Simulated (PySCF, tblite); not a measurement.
Compound: C4H4ClOP.
Bonds: C1–C2, C2–O3 (aromatic), O3–C4 (aromatic), C4–P5 (aromatic), P5–C6 (aromatic), C6–Cl7, C2–C6 (aromatic). Hydrogens: H8, H9, H10 on C1; H11 on C4.

The geometry is computed with GFN2-xTB (gas phase).

Q: What internal coordinates does the optimisation give?

A: 
| bond | length (Å) |
| --- | --- |
| C1–C2 | 1.488 |
| C2–O3 | 1.338 |
| O3–C4 | 1.338 |
| C4–P5 | 1.707 |
| P5–C6 | 1.778 |
| C6–Cl7 | 1.718 |
| C2–C6 | 1.366 |
| C1–H8, C1–H9, C1–H10 | 1.088 |
| C4–H11 | 1.076 |

Bonds in one row agree within 0.01 Å and their mean is given. A selection of angles:
| angle | degrees |
| --- | --- |
| C2–C1–H8 | 110.4 |
| H8–C1–H9 | 108.6 |
| H8–C1–H10 | 108.4 |
| C1–C2–O3 | 118.1 |
| C1–C2–C6 | 128.8 |
| O3–C2–C6 | 113.2 |
| C2–O3–C4 | 112.1 |
| O3–C4–P5 | 116.5 |
| O3–C4–H11 | 114.9 |
| P5–C4–H11 | 128.7 |
| C4–P5–C6 | 86.1 |
| P5–C6–Cl7 | 124.6 |
| C2–C6–P5 | 112.2 |
| C2–C6–Cl7 | 123.3 |

O3 (furan-type oxygen) is bent (angle 112.1°). The 2 C–C bonds span 1.366 Å (C2–C6, aromatic) to 1.488 Å (C1–C2, drawn single), a spread of 0.122 Å. Of the pairs four or more bonds apart, Cl7···H9 is among the closest relative to their van der Waals radii: 2.85 Å, 96 % of the sum of Bondi's values. The 5-membered ring C2–O3–C4–P5–C6 has internal angles of 86.1° to 116.5°; it is planar, 0.00 Å rms from its mean plane, widest ring torsion 0°. The C–P distances run from 1.707 Å (C4–P5, aromatic) to 1.778 Å (P5–C6, aromatic), a spread of 0.071 Å. The 7 heavy atoms lie in one plane (0.002 Å rms).

GFN2-xTB frequencies show an imaginary mode (39i cm⁻¹), so the point is no minimum at that level. 2 starts were optimised and ended at 0.00 and 0.03 kcal/mol (GFN2-xTB); the lowest of these is shown.

Cost: one of the runs behind this, the PBE0/pcSseg-1 NMR shielding run (11 atoms in its input), took 51 s of wall time on one thread (processor not recorded).
